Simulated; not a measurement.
Basis sets compared for cis-TiF2(malonaldehydate)2 (C₆H₆F₂O₄Ti). Total charge 0; singlet. Geometry PBE-D4/def2-SVP. The program on 4 threads of Arm Neoverse V1 on a shared host; times are rough, and most runs start from earlier orbitals.

Cartesian coordinates in Å:
```
Ti 0.872 1.253 0.097
F 2.425 1.578 -0.657
F 0.578 2.737 0.990
O 0.874 -0.681 -0.778
C 1.025 -1.813 -0.235
C 1.340 -2.037 1.127
C 1.614 -0.968 1.983
O 1.540 0.274 1.672
H 0.919 -2.705 -0.900
H 1.450 -3.065 1.495
H 1.946 -1.179 3.024
O -0.162 1.705 -1.519
C -1.326 1.382 -1.951
C -2.290 0.672 -1.232
C -2.069 0.313 0.119
O -0.998 0.503 0.764
H -1.564 1.728 -2.982
H -3.262 0.461 -1.697
H -2.913 -0.159 0.679
```

The 6-31G sets use Cartesian d functions.

Binding counts from free atoms (Ti triplet, F doublet, O triplet, C triplet, H doublet) in the same basis, without a counterpoise term.

```tsv
level	functions	energy (Eh)	HOMO (eV)	LUMO (eV)	binding per atom (eV)	wall time
HF/STO-3G	84	-1559.5824	-6.95	4.98	4.07	0.95 s
HF/6-31G	149	-1577.3549	-10.04	0.93	3.05	2.6 s
PBE-D4/def2-SVP	229	-1580.9425	-6.27	-3.53	5.32	6 s
PBE0-D4/def2-SVP	229	-1580.9288	-7.44	-2.81	5.06	9.5 s
```

Task: Estimate the rows for PBE-D4/def2-TZVP, PBE0-D4/def2-TZVP.

Result: 
```tsv
level	functions	energy (Eh)	HOMO (eV)	LUMO (eV)	binding per atom (eV)	wall time
PBE-D4/def2-TZVP	453	-1581.8975	-6.41	-3.65	–	12 s
PBE0-D4/def2-TZVP	453	-1581.8833	-7.50	-2.81	4.98	31 s
```
